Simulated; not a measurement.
Reactions of CH₇AlOSi, SMILES `CO[SiH2][AlH2]`.

Isolated molecules relaxed with PBE0-D4/def2-TZVP; ΔE leaves out vibrations. CCSD(T)/CBS is the MP2 limit (def2-TZVPP, def2-QZVPP) plus CCSD(T) − MP2 in def2-TZVPP, frozen cores. This one scheme is used for every species, atoms too. Functionals use def2-TZVPP. Open shells (•) are unrestricted, without spin–orbit coupling. Spin–orbit coupling would lower the free atoms: a little for Al, C, O, Si. For Ge outer-core shells are correlated without core-valence functions, so the limit isn't a true one: a few kJ/mol of doubt a bond, and 10 to 20 or more in all where bonds break to atoms. Scalar relativity is left out up to krypton. One conformer a species, not always the lowest. Close contacts that the SMILES don't draw, and that count in the energies: H···Al 2.00 Å in `C[SiH]([AlH2])N[SiH3]`.

```json
{"reaction": "`CO[SiH2][AlH2]` + HCl → `CO[SiH2]Cl` + `[AlH3]`", "CCSD(T)/CBS(def2) (kJ/mol)": "?"}
{"reaction": "`CO[SiH2][AlH2]` → `[AlH2][SiH3]` + `C=O`", "CCSD(T)/CBS(def2) (kJ/mol)": "?"}
{"reaction": "`CO[SiH2][AlH2]` + `FCS` → `CSCF` + `O[SiH2][AlH2]`", "CCSD(T)/CBS(def2) (kJ/mol)": "?"}
{"reaction": "`CO[SiH2][AlH2]` → `C[SiH2][AlH][OH]`", "CCSD(T)/CBS(def2) (kJ/mol)": "-163"}
{"reaction": "`CO[SiH2][AlH2]` + `[NH2][AlH2]` → `[AlH2][NH][AlH2]` + `CO[SiH3]`", "CCSD(T)/CBS(def2) (kJ/mol)": "-107"}
{"reaction": "`CO[SiH2][AlH2]` + `C[SiH2]N[SiH3]` → `C[SiH]([AlH2])N[SiH3]` + `CO[SiH3]`", "CCSD(T)/CBS(def2) (kJ/mol)": "-13"}
{"reaction": "`CO[SiH2][AlH2]` → Al• + C• + 7 H• + O• + Si•", "CCSD(T)/CBS(def2) (kJ/mol)": "3534"}
{"reaction": "`CO[SiH2][AlH2]` + `[OH][GeH3]` → `CO[SiH2][O][GeH3]` + `[AlH3]`", "CCSD(T)/CBS(def2) (kJ/mol)": "-132"}
{"reaction": "`CO[SiH2][AlH2]` + H₂S → `[AlH2][SiH2]S` + CH₃OH", "CCSD(T)/CBS(def2) (kJ/mol)": "22"}
{"reaction": "`CO[SiH2][AlH2]` → `[CH2]` (triplet) + `O[SiH2][AlH2]`", "CCSD(T)/CBS(def2) (kJ/mol)": "382"}
```

(1) Fill in the missing values. (Estimate.)

Largest T1 diagnostic: 0.018, for Al•.

Answers

(1) The calculation gave: `CO[SiH2][AlH2]` + HCl → `CO[SiH2]Cl` + `[AlH3]`: -116.8 kJ/mol; `CO[SiH2][AlH2]` → `[AlH2][SiH3]` + `C=O`: +182.4 kJ/mol; `CO[SiH2][AlH2]` + `FCS` → `CSCF` + `O[SiH2][AlH2]`: -53.0 kJ/mol.

Wall times of runs on species here (2 to 15 atoms): PBE0-D4/def2-TZVPP single point (21 runs), 0.2 to 5.5 s each on 2 to 4 threads, plus one NVIDIA H100 GPU for 2 of the runs; CCSD(T)/def2-TZVPP single point (21 runs), 0.25 s to 9.1 min each on 2 to 4 threads, plus one NVIDIA H100 GPU for 2 of the runs; PBE0-D4/def2-TZVP relaxation (21 runs), 0.6 to 75 s each on 2 to 4 threads, plus one NVIDIA H100 GPU for 2 of the runs; PBE0-D4/def2-TZVP vibrational analysis (19 runs), 1.5 s to 3.5 min each on 2 to 4 threads. They ran on various AMD EPYC, Arm Neoverse and Intel Xeon processors (where recorded). Some hosts and some GPUs were shared with other jobs. The program was a development build.
